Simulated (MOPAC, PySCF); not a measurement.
C₁₀H₈N₂, SMILES `c1ccc(-c2ccncc2)nc1` (N–C–C–C torsion 1°), neutral singlet in the gas phase. 

Cartesian coordinates (Å):
SMILES: c1ccc(-c2ccncc2)nc1
```xyz
20

C      3.3059     0.3623    -0.7150
C      2.8426    -0.5817     0.2019
C      1.4687    -0.7290     0.3845
C      0.5872     0.0765    -0.3585
C     -0.8921    -0.0241    -0.2178
C     -1.7266     0.8128    -0.9751
C     -3.1100     0.7067    -0.8318
N     -3.7078    -0.1561    -0.0043
C     -2.9167    -0.9529     0.7170
C     -1.5218    -0.9295     0.6503
N      1.0447     0.9824    -1.2379
C      2.3562     1.1192    -1.4090
H      4.3729     0.5126    -0.8909
H      3.5423    -1.1989     0.7707
H      1.0912    -1.4616     1.0974
H     -1.2771     1.5296    -1.6620
H     -3.7694     1.3565    -1.4192
H     -3.4153    -1.6582     1.3924
H     -0.9515    -1.6178     1.2753
H      2.6772     1.8727    -2.1379
```
Charge 0, spin multiplicity 1.

All levels are single points at this geometry (B3LYP-D3(BJ)/def2-SVP); Pople sets use spherical d functions. Orbital energies aren't observables, and empty levels follow the basis.

| level | HOMO (eV) | LUMO (eV) | gap (eV) | dipole (D) | vertical IE, Delta-SCF (eV) |
|---|---|---|---|---|---|
| TPSSh-D3(BJ)/def2-TZVP in PySCF | -6.54 | -2.17 | 4.37 | 4.00 | 8.58 |
| BP86/6-31G* in PySCF | -5.60 | -2.37 | 3.23 | 3.90 | – |
| PBE/6-31G* in PySCF | -5.48 | -2.28 | 3.20 | 3.88 | – |
| HF/3-21G in PySCF | -9.01 | 2.00 | 11.00 | 4.47 | – |
| HF/6-31G* in PySCF | -8.78 | 1.99 | 10.77 | 4.27 | – |
| HF/STO-3G in PySCF | -7.24 | 5.08 | 12.32 | 3.65 | – |
| AM1 in MOPAC | -9.61 | -0.63 | 8.98 | 3.47 | – |
| PM3 in MOPAC | -9.63 | -0.81 | 8.82 | 3.48 | – |
| PM6 in MOPAC | -9.81 | -0.90 | 8.91 | 4.05 | – |
